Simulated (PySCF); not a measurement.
# A survey of ²⁹Si NMR shifts

- σ from GIAO-PBE0/pcSseg-1
- geometry from PBE0-D3(BJ)/def2-SVP
- program: PySCF 2.14.0 with density-fitted response routines
- a single conformation, fast rotation and ring inversion assumed for equivalent nuclei, no relativistic terms, isolated molecule

Shieldings were converted by a linear fit to measured shifts: ²⁹Si: δ = 280.36 − 0.835σ (rms 9.7 ppm, 85 shifts, 23.7 ppm with the 5 outliers that the fit left out vs TMS, solution or neat liquid). A few per cent of atoms miss by over 2 rms, more outside the fitted compound classes.

Q: Give the ²⁹Si shifts of `C#C[C@@H]1COC[C@@H](F)[SiH2]1`, `CC#C[Si@@]1(F)CCCO1`, `FC(F)(F)[SiH2][SiH2]C1CC1`, `CC(=O)O[SiH2]N(C)C`, `COC(=O)[SiH2]P([SiH3])[SiH3]`, `C1=C[SiH2]C=C1`.

A: 
```tsv
compound	environment	δ (ppm)
C#C[C@@H]1COC[C@@H](F)[SiH2]1	silicon bonded to 2 C, 2 H, in a 6-membered ring	-46.4
CC#C[Si@@]1(F)CCCO1	silicon bonded to 2 C, F, O, in a 5-membered ring	-23.4
[F:1][C:2]([F:3])([F:4])[SiH2:5][SiH2:6][CH:7]1[CH2:8][CH2:9]1	Si6: silicon bonded to C, Si, 2 H	-59.7
[F:1][C:2]([F:3])([F:4])[SiH2:5][SiH2:6][CH:7]1[CH2:8][CH2:9]1	Si5: silicon bonded to C, Si, 2 H	-68.5
CC(=O)O[SiH2]N(C)C	silicon bonded to N, O, 2 H	-28.9
[CH3:1][O:2][C:3](=[O:4])[SiH2:5][P:6]([SiH3:7])[SiH3:8]	Si5: silicon bonded to C, P, 2 H	-48.5
[CH3:1][O:2][C:3](=[O:4])[SiH2:5][P:6]([SiH3:7])[SiH3:8]	Si7/8: silicon bonded to P, 3 H (×2)	-68.6
C1=C[SiH2]C=C1	silicon bonded to 2 C, 2 H, in a 5-membered ring	-48.2
```

Timing: 6 timed runs behind this (PBE0/pcSseg-1 NMR shielding; inputs of 11 to 19 atoms) took 16 to 85 s of wall time each (median 34 s), on one thread of various Arm Neoverse processors (where recorded). Some hosts were shared with other jobs.
